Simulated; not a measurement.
Results of a calculation; reference values are marked as such.
The fermium ion Fm+, 99 electrons, occupied as [Rn] 5f9.5 7s2 7p1.5 (fractional occupations, a model configuration). Level of theory: scalar-relativistic Kohn-Sham, PBE, spin-unpolarised, spherical densities, finite nucleus; Fermi nuclear charge, rms radius 5.89 fm (estimated from 0.836 A^(1/3) + 0.57 fm) (a radial shooting solver on a logarithmic mesh with Libxc functionals).

Unscreened Slater integrals over Kohn-Sham orbitals (eV).

F0(7p,7p): 6.1317
F2(7p,7p): 3.3931
F0(7p,7s): 6.8635
G1(7p,7s): 3.8087
F0(7p,5f): 7.9066
F2(7p,5f): 1.2707
G2(7p,5f): 0.31665
G4(7p,5f): 0.28549
F0(7p,6p): 7.6725
F2(7p,6p): 1.9007
G0(7p,6p): 0.32239
G2(7p,6p): 0.45140
F0(7s,7s): 8.1569
F0(7s,5f): 10.311
G3(7s,5f): 0.54998
F0(7s,6p): 9.8813
G1(7s,6p): 1.0632
F0(5f,5f): 24.314
F2(5f,5f): 12.186
F4(5f,5f): 8.0029
F6(5f,5f): 5.8942
F0(5f,6p): 18.625
F2(5f,6p): 8.0304
G2(5f,6p): 4.8470
G4(5f,6p): 3.6581
F0(6p,6p): 16.256
F2(6p,6p): 8.9158

Derived for the open shells (J is the average intra-shell exchange parameter used in DFT+U). 5f: F4/F2 = 0.657, F6/F2 = 0.484, J = (286 F2 + 195 F4 + 250 F6)/6435 = 1.013 eV. 7p: J = F2/5 = 0.6786 eV.

The calculation behind this needed 0.18 s of wall time on one thread (processor not recorded).
